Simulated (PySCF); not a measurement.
Level of theory: M06-2X/def2-TZVP // B3LYP-D3(BJ)/def2-TZVP (PySCF 2.14.0). Gas-phase values, no solvent. One relaxed conformer stands for a flexible species; it need not be the lowest. 

Reference species (SMILES): `C(#N)C(C[SiH3])=C` (neutral, multiplicity 1).

```yaml
HOMO: -8.99 eV
HOMO–LUMO gap: 8.42 eV
```

Changed species: `C(/C#N)=C(/[SiH3])C`.

**Question.** What does the change do to the HOMO and HOMO–LUMO gap?

**Answer.** the HOMO drops by 0.17 eV, to -9.16 eV; the HOMO–LUMO gap falls by 0.06 eV, to 8.36 eV.
